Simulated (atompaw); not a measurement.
**How hard is this cerium PAW (atompaw) potential?**

```json
{"Element": "cerium (Ce)", "Generator": "atompaw 4.2.0.5", "Type": "PAW", "Functional": "PBE", "Relativity": "scalar-relativistic", "Frozen core": "[Kr] 4d10", "Valence charge": "12", "Reference configuration": "4f1 5s2 5p6 5d1 6s1 6p0 (charge +1)", "Partial waves": "5s (bound); 6s (bound); 5p (bound); 6p (bound, empty); 5d (bound); 5d channel at 0.7 Ry; 4f (bound); 4f channel at 0.7 Ry", "Local potential": "ultrasoft scheme with l = 4 at 0.5 Ry, radius 2.80 bohr", "Core correction": "smooth core density matched at 2.70 bohr", "Augmentation charge": "sinc compensation charge, radius 1.66 bohr; PAW radius 3.00 bohr; waves and projectors: bloechl"}
```

The pseudo-atom Hamiltonian at the reference potential is diagonalised in spherical Bessel functions j_l(qr) that vanish at 20 bohr, with q² up to the cutoff. All-electron valence levels (Ry): 5s -3.4173, 6s -0.6240, 5p -2.1399, 6p -0.4011, 5d -0.6294, 4f -0.8294.

Q: How do the lowest levels (Ry) of each channel move with the cutoff, and are there ghosts?

A:

| cutoff (Ry) | s #1 | s #2 | p #1 | p #2 | p #3 | d #1 | f #1 | Σ f·Δε (mRy) |
| --- | --- | --- | --- | --- | --- | --- | --- | --- |
| 8 | -3.4042 | -0.6233 | -2.0907 | -0.3908 | -0.1291 | -0.6091 | -0.6238 | 547.7 |
| 12 | -3.4164 | -0.6240 | -2.1342 | -0.3999 | -0.1321 | -0.6273 | -0.7732 | 94.1 |
| 18 | -3.4172 | -0.6240 | -2.1397 | -0.4011 | -0.1325 | -0.6293 | -0.8181 | 12.8 |
| 21 | -3.4173 | -0.6240 | -2.1398 | -0.4011 | -0.1325 | -0.6294 | -0.8237 | 6.1 |
| 30 | -3.4173 | -0.6240 | -2.1399 | -0.4011 | -0.1325 | -0.6294 | -0.8290 | 0.4 |
| 40 | -3.4173 | -0.6240 | -2.1399 | -0.4011 | -0.1325 | -0.6294 | -0.8294 | 0.0 |
| 400 | -3.4173 | -0.6240 | -2.1399 | -0.4011 | -0.1325 | -0.6294 | -0.8294 | 0.0 |

Result: no extra level below or beside the all-electron valence levels (s, p, d, f tested); 10 mRy is reached at 21 Ry and 1 mRy at 30 Ry.

Cost: the atompaw run behind this took 15 s of wall time on one thread (processor not recorded).
